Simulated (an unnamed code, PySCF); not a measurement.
C4H5NSi, SMILES N#CC1=CC[SiH2]1. Atoms are numbered in the order given.

```xyz
11

N     -0.1107     3.0279    -0.0043
C      0.0146     1.8759    -0.0028
C      0.1281     0.4506    -0.0009
C      1.2568    -0.2986    -0.0001
C      0.8446    -1.7640     0.0018
Si    -0.9437    -1.0928     0.0013
H      2.2901     0.0752    -0.0008
H      1.1796    -2.3172    -0.8906
H      1.1799    -2.3149     0.8956
H     -1.7650    -1.3424    -1.2151
H     -1.7645    -1.3392     1.2187
```

Coordinates come from a ωB97X-D3(BJ)/def2-SVP optimisation. The structure was generated by enumeration, and PubChem lists no compound with its InChIKey, so it may never have been made.

Two levels are set side by side: PBE-D3(BJ)/def2-SVP (unnamed code) and ωB97X-D3(BJ)/def2-SVP (PySCF). Each level has its own optimised geometry; the coordinates shown are those of the second. Frequencies come from the Hessian of PySCF at each geometry. Differences are taken from unrounded values.

```
quantity                            ωB97X-D3(BJ)  PBE-D3(BJ)  PBE-D3(BJ) minus ωB97X-D3(BJ)
----------------------------------  ------------  ----------  -----------------------------
mean bond length (Å)                       1.412       1.421                          0.009
bond N1–C2 (Å)                             1.159       1.177                          0.018
bond C2–C3 (Å)                             1.430       1.415                         -0.015
bond C3–C4 (Å)                             1.355       1.371                          0.016
bond C3–Si6 (Å)                            1.879       1.896                          0.017
bond C4–C5 (Å)                             1.522       1.517                         -0.005
bond C5–Si6 (Å)                            1.910       1.923                          0.012
bond C4–H7 (Å)                             1.099       1.107                          0.009
bond C5–H8 (Å)                             1.102       1.111                          0.009
bond C5–H9 (Å)                             1.102       1.111                          0.009
bond Si6–H10 (Å)                           1.489       1.503                          0.014
bond Si6–H11 (Å)                           1.489       1.503                          0.014
highest harmonic wavenumber (cm⁻¹)          3174        3057                           -117
mean harmonic wavenumber (cm⁻¹)             1234        1176                            -59
zero-point energy (kcal/mol)               47.64       45.38                          -2.27
```

GGA bonds tend to be longer and softer than those of functionals with exact exchange. Differences between two approximate levels are no errors against the true value.
